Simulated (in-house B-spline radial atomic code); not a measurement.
RPA and G0W0 for Fr⁷⁺, [Xe] 4f14 5d10 6s2, as one setting changes: the share of exact exchange in the PBE hybrid start. A dash marks a level of low quasi-particle weight. Computed with a B-spline radial code for spherical atoms: all electrons, scalar-relativistic (spin-free one-electron X2C), finite nucleus, each spin shell either full or empty, empty states to l = 9 with an (l + 1/2)⁻⁴ tail; G0W0 by contour deformation at full frequency.

Without the two-electron picture change, the correlation of inner shells comes somewhat too large for so heavy an element.

```tsv
share of exact exchange in the PBE hybrid start	mean-field level (eV)	G0W0 level (eV)	RPA correlation (Eh)
0	-102.33	6s -109.01	-7.4013
0.1	?	?	?
0.2	-103.32	6s -108.91	-7.3123
0.3	-103.82	6s -108.86	-7.2692
0.4	?	?	?
0.5	-104.80	6s -108.77	-7.1856
0.6	-105.29	6s -108.72	-7.1451
0.7	-105.78	6s -108.68	-7.1053
0.8	-106.27	6s -108.64	-7.0663
0.9	-106.75	6s -108.59	-7.0279
1	-107.23	6s -108.55	-6.9903
```

Q: What belongs in the row for 0.1?

A: mean-field level (eV): -102.83; G0W0 level (eV): 6s -108.96; RPA correlation (Eh): -7.3563.

Q: What belongs in the row for 0.4?

A: mean-field level (eV): -104.31; G0W0 level (eV): 6s -108.82; RPA correlation (Eh): -7.227.

Timing: 9 timed runs behind this took 18 to 30 s of wall time each (median 19 s), on one thread (processor not recorded).
